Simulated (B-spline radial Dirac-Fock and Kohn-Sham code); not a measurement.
**Magnetic form factor of the 6d shell of Lr**

System: neutral lawrencium, [Rn] 5f13 6d1 7s2 7p1 (not the ground configuration).

The run's input, task.json:

```json
{"items": [{
  "Z": 103,
  "q": 0,
  "cfg": [[1, 0, 2], [2, 0, 2], [2, 1, 6], [3, 0, 2], [3, 1, 6], [3, 2, 10], [4, 0, 2], [4, 1, 6], [4, 2, 10], [4, 3, 14], [5, 0, 2], [5, 1, 6], [5, 2, 10], [5, 3, 13], [6, 0, 2], [6, 1, 6], [6, 2, 1], [7, 0, 2], [7, 1, 1]],
  "A": 266,
  "rrms": 5.9465,
  "do": ["scatter"],
  "s": [0.0, 0.05, 0.1, 0.15, 0.2, 0.25, 0.3, 0.35, 0.4, 0.45, 0.5, 0.6, 0.7, 0.8, 0.9, 1.0, 1.1, 1.2, 1.4, 1.6, 1.8, 2.0, 2.5, 3.0, 3.5, 4.0, 5.0, 6.0],
  "pz": [0, 0.1, 0.2, 0.3, 0.4, 0.5, 0.6, 0.8, 1.0, 1.2, 1.4, 1.6, 1.8, 2.0, 2.5, 3.0, 4.0, 5.0, 7.0, 10.0, 15.0, 20.0, 30.0, 40.0, 60.0, 100.0],
  "hv_scatter": [2000, 8047.8, 17479.3, 30000, 50000, 100000, 500000, 1000000]
}]}
```

Launch: `python xray_run.py task.json out`

Calculated with a radial atomic solver, using configuration-average Dirac-Fock orbitals. ⟨j_K⟩ is the integral of the 6d radial density with the spherical Bessel function j_K(4πsr), s = sin θ/λ.

| s (Å⁻¹) | ⟨j0⟩ | ⟨j2⟩ | ⟨j4⟩ |
| --- | --- | --- | --- |
| 0 | 1.0000 | 0.0000 | 0.0000 |
| 0.05 | 0.8731 | 0.0491 | 0.0012 |
| 0.1 | 0.5867 | 0.1452 | 0.0137 |
| 0.15 | 0.3044 | 0.2090 | 0.0426 |
| 0.2 | 0.1110 | 0.2156 | 0.0760 |
| 0.25 | 0.0091 | 0.1824 | 0.1002 |
| 0.3 | -0.0298 | 0.1341 | 0.1099 |
| 0.35 | -0.0344 | 0.0874 | 0.1066 |
| 0.4 | -0.0242 | 0.0500 | 0.0946 |
| 0.45 | -0.0105 | 0.0235 | 0.0784 |
| 0.5 | 0.0015 | 0.0068 | 0.0613 |
| 0.6 | 0.0147 | -0.0057 | 0.0315 |
| 0.7 | 0.0157 | -0.0041 | 0.0119 |
| 0.8 | 0.0109 | 0.0012 | 0.0019 |
| 0.9 | 0.0053 | 0.0056 | -0.0015 |
| 1 | 0.0010 | 0.0077 | -0.0013 |
| 1.1 | -0.0013 | 0.0077 | 0.0004 |
| 1.2 | -0.0019 | 0.0065 | 0.0023 |
| 1.4 | -0.0004 | 0.0028 | 0.0046 |
| 1.6 | 0.0016 | 0.0003 | 0.0044 |

Radial moments of the shell: ⟨r²⟩ = 7.430, ⟨r⁴⟩ = 104.1, ⟨r⁶⟩ = 2574 in powers of bohr.
